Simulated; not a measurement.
Reactions of CH8GeO3Si (`CO[SiH](O)[GeH2][OH]`).

Isolated molecules relaxed with PBE0-D4/def2-TZVP; ΔE leaves out vibrations. CBS: MP2 limit from def2 TZ/QZ plus the TZ coupled-cluster correction, frozen cores. DFT in def2-TZVPP. B3LYP here is the variant with VWN-RPA as its local correlation; programs differ in this. For Ga, Ge, Se outer-core shells are correlated without core-valence functions, which leaves a few kJ/mol of doubt a bond. Scalar relativity is left out up to krypton. One conformer a species, not always the lowest.

```json
{"reaction": "`CO[SiH](O)[GeH2][OH]` + `[OH][GeH2][F]` → `CO[SiH](O)F` + `[OH][GeH2][GeH2][OH]`", "r2SCAN-D4 (kcal/mol)": "-23.3", "B3LYP-D4 (kcal/mol)": "-23.0", "ωB97M-V (kcal/mol)": "-23.0"}
{"reaction": "`CO[SiH](O)[GeH2][OH]` + `CC(F)C(F)F` → `C[SiH](O)[GeH2][OH]` + `COC(F)C(F)F`", "r2SCAN-D4 (kcal/mol)": "29.4", "B3LYP-D4 (kcal/mol)": "30.5", "ωB97M-V (kcal/mol)": "30.3"}
{"reaction": "`CO[SiH](O)[GeH2][OH]` + `O[SiH2]C[SiH](O)Cl` → `CO[SiH](O)[SiH2]O` + `[OH][GeH2][CH2][SiH](O)Cl`", "r2SCAN-D4 (kcal/mol)": "11.3", "B3LYP-D4 (kcal/mol)": "11.0", "ωB97M-V (kcal/mol)": "12.2"}
{"reaction": "`CO[SiH](O)[GeH2][OH]` + `[SiH3][SiH2]Cl` → `CO[SiH](O)Cl` + `[OH][GeH2][SiH2][SiH3]`", "r2SCAN-D4 (kcal/mol)": "-8.7", "B3LYP-D4 (kcal/mol)": "-7.2", "ωB97M-V (kcal/mol)": "-7.6"}
{"reaction": "`CO[SiH](O)[GeH2][OH]` + `O[SiH2]C#C[SiH2]O` → `O[SiH2]C#[C][GeH2][OH]` + `CO[SiH](O)[SiH2]O`", "r2SCAN-D4 (kcal/mol)": "13.3", "B3LYP-D4 (kcal/mol)": "13.0", "ωB97M-V (kcal/mol)": "13.5"}
{"reaction": "`CO[SiH](O)[GeH2][OH]` + `OBS` → `CSBO` + `[OH][GeH2][SiH](O)O`", "r2SCAN-D4 (kcal/mol)": "-9.7", "B3LYP-D4 (kcal/mol)": "-8.6", "ωB97M-V (kcal/mol)": "-9.6"}
{"reaction": "`CO[SiH](O)[GeH2][OH]` + `[GaH2][SeH]` → `[OH][GeH2][SeH]` + `CO[SiH](O)[GaH2]`", "r2SCAN-D4 (kcal/mol)": "15.1", "B3LYP-D4 (kcal/mol)": "14.2", "ωB97M-V (kcal/mol)": "14.4"}
{"reaction": "`CO[SiH](O)[GeH2][OH]` + `C=CC(C)S` → `C=C[SiH](O)[GeH2][OH]` + `COC(C)S`", "r2SCAN-D4 (kcal/mol)": "30.4", "B3LYP-D4 (kcal/mol)": "30.8", "ωB97M-V (kcal/mol)": "31.1"}
{"reaction": "`CO[SiH](O)[GeH2][OH]` + `CC(=O)[SeH]` → `C[Se]C(C)=O` + `[OH][GeH2][SiH](O)O`", "r2SCAN-D4 (kcal/mol)": "-12.2", "B3LYP-D4 (kcal/mol)": "-11.0", "ωB97M-V (kcal/mol)": "-11.9"}
{"reaction": "`CO[SiH](O)[GeH2][OH]` + `CS[SiH3]` → `CO[SiH](O)[SiH3]` + `C[S][GeH2][OH]`", "r2SCAN-D4 (kcal/mol)": "4.8", "B3LYP-D4 (kcal/mol)": "5.0", "ωB97M-V (kcal/mol)": "6.0"}
```

(1) Give the CCSD(T)/CBS values in the same order. (Best estimate.)

Largest T1 diagnostic: 0.014, for `CC(=O)[SeH]`.

Results:

(1) The program gave: -23.9, 31.1, 10.1, -8.0, 12.4, -10.1, 14.8, 31.8, -12.8, 5.1 kcal/mol.

Wall-clock times of runs on species here (5 to 14 atoms): PBE0-D4/def2-TZVPP single point (29 runs), 0.85 to 9.5 s each on 2 to 8 threads, plus one NVIDIA H100 GPU for 8 of the runs; B3LYP-D4/def2-TZVPP single point (29 runs), 1.1 to 11 s each on 2 to 8 threads, plus one NVIDIA H100 GPU for 8 of the runs; CCSD(T)/def2-TZVPP single point (29 runs), 2.6 s to 7 min each on 2 to 8 threads, plus one NVIDIA H100 GPU for 11 of the runs; PBE0-D4/def2-TZVP vibrational analysis (17 runs), 20 s to 4.1 min each on 2 to 8 threads, plus one NVIDIA H100 GPU for one of the runs. They ran on various AMD EPYC, Arm Neoverse and Intel Xeon processors (where recorded). Some hosts and some GPUs were shared with other jobs. The program was a development build.
